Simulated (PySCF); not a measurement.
Be(Et)(NH2) (C2H7BeN), SMILES C[CH2][Be][NH2]. Atoms are numbered in the order given.

```xyz
11

Be     0.2071    -0.7954     0.0000
C      0.6442     0.8331     0.0000
C     -0.4945     1.8582     0.0000
H      1.3046     1.0120    -0.8718
H      1.3046     1.0120     0.8718
H     -1.1450     1.7476     0.8832
H     -1.1450     1.7476    -0.8832
H     -0.1299     2.8997     0.0000
N     -0.1782    -2.2493     0.0000
H     -0.3340    -2.8198    -0.8246
H     -0.3340    -2.8198     0.8246
```

The structure is a stationary point at PBE0-D3(BJ)/def2-SVP. One conformer was computed; it need not be the lowest.

These are PBE0/def2-TZVPD run with PySCF values and carry that method's errors.

Mulliken values depend strongly on the basis, most of all with diffuse functions as here. ESP charges are fitted to the potential on shells at 1.4 to 2.0 van der Waals radii. Atomic charges (e):

| atom | meta-Löwdin | ESP fit | IAO | Mulliken |
|---|---|---|---|---|
| Be1 | 1.27 | (withheld) | 1.45 | -0.05 |
| C2 | -0.79 | (withheld) | -0.90 | -0.01 |
| C3 | -0.33 | -0.01 | -0.41 | -0.81 |
| H4 | 0.10 | 0.02 | 0.13 | 0.10 |
| H5 | 0.10 | 0.02 | 0.13 | 0.10 |
| H6 | 0.10 | -0.01 | 0.13 | 0.20 |
| H7 | 0.10 | -0.01 | 0.13 | 0.20 |
| H8 | 0.10 | 0.02 | 0.13 | 0.19 |
| N9 | -1.12 | -1.48 | -1.32 | -0.30 |
| H10 | 0.22 | (withheld) | 0.27 | 0.19 |
| H11 | 0.22 | (withheld) | 0.27 | 0.19 |

Task: What belongs in the gaps? (An estimate is asked for; the answer gives what the named calculation found.)

Result: 
- Be1, ESP fit: 0.82
- C2, ESP fit: -0.32
- H10, ESP fit: 0.47
- H11, ESP fit: 0.47
